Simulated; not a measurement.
No I, 102 electrons, occupied as [Hg] 5f14 6p5.5 7s2 7p0.5 (fractional occupations, a model configuration).

Method: scalar-relativistic Kohn-Sham, revPBE, spin-polarised, spherical densities, point nucleus; open shells are filled with parallel spins first (spin-orbit coupling, left out, can overturn this in heavy ions); computed with a radial shooting solver on a logarithmic mesh with Libxc functionals.

Energy parts (Ry):
part                        energy
total                  -73185.4949
kinetic                 91097.3586
electron-nucleus      -189940.8967
Hartree                 26803.7304
exchange-correlation    -1145.6871

Orbitals (lengths in bohr, moments of r in powers of bohr):
orbital,occ.,eigenvalue (Ry),<r^2>,<r>
1s up,1,-11060.21,0.0001914,0.01157
1s down,1,-11060.21,0.0001914,0.01157
2s up,1,-2154.902,0.002822,0.04856
2s down,1,-2154.901,0.002822,0.04856
2p up,3,-1709.277,0.002707,0.04692
2p down,3,-1709.276,0.002707,0.04692
3s up,1,-561.1724,0.01817,0.1258
3s down,1,-561.1715,0.01817,0.1258
3p up,3,-440.4917,0.02052,0.1329
3p down,3,-440.4908,0.02052,0.1329
3d up,5,-353.5095,0.01727,0.1216
3d down,5,-353.5086,0.01727,0.1216
4s up,1,-151.1292,0.08211,0.2698
4s down,1,-151.1277,0.08211,0.2698
4p up,3,-111.9666,0.09939,0.2959
4p down,3,-111.9650,0.09939,0.2959
4d up,5,-78.80982,0.1073,0.3056
4d down,5,-78.80806,0.1073,0.3056
4f up,7,-45.71132,0.1006,0.2945
4f down,7,-45.70970,0.1005,0.2945
5s up,1,-35.05035,0.3317,0.5447
5s down,1,-35.04714,0.3317,0.5447
5p up,3,-22.44884,0.4334,0.6214
5p down,3,-22.44634,0.4334,0.6214
5d up,5,-11.00022,0.5829,0.7164
5d down,5,-10.99650,0.5825,0.7161
6s up,1,-4.94637,1.614,1.201
6s down,1,-4.92347,1.612,1.200
6p up,3,-2.10329,2.712,1.549
6p down,2.5,-2.07604,2.718,1.550
5f up,7,-0.65798,1.360,1.047
5f down,7,-0.64477,1.353,1.045
7s up,1,-0.39608,14.49,3.570
7s down,1,-0.37646,14.36,3.552
7p up,0.5,-0.10923,38.64,5.762
7p down,0,-0.08693,38.50,5.768

The highest occupied level is 7p up at -1.486 eV. The density falls to 0.001 e/bohr^3 at r = 5.12 bohr.

The run behind this took 0.49 s of wall time on one thread (processor not recorded).
